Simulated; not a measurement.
Fe V, 22 electrons, occupied as [Ne] 3s2 3p5 3d4 4s1 (not the ground configuration). Calculated with a radial shooting solver on a logarithmic mesh with Libxc functionals: non-relativistic Kohn-Sham, BP86, spin-polarised, spherical densities, point nucleus; open shells are filled with parallel spins first.

X-ray form factor f0, the Fourier transform of the density (f0(0) = 22):

| sin(theta)/lambda (1/angstrom) | f0 (electrons) |
|---|---|
| 0.05 | 21.744 |
| 0.1 | 21.025 |
| 0.15 | 19.963 |
| 0.2 | 18.704 |
| 0.25 | 17.369 |
| 0.3 | 16.043 |
| 0.4 | 13.581 |
| 0.5 | 11.495 |
| 0.6 | 9.840 |
| 0.8 | 7.694 |
| 1 | 6.524 |
| 1.25 | 5.541 |
| 1.5 | 4.665 |
| 2 | 3.144 |

Cost: the run behind this needed 0.11 s (wall time) on one thread (processor not recorded).
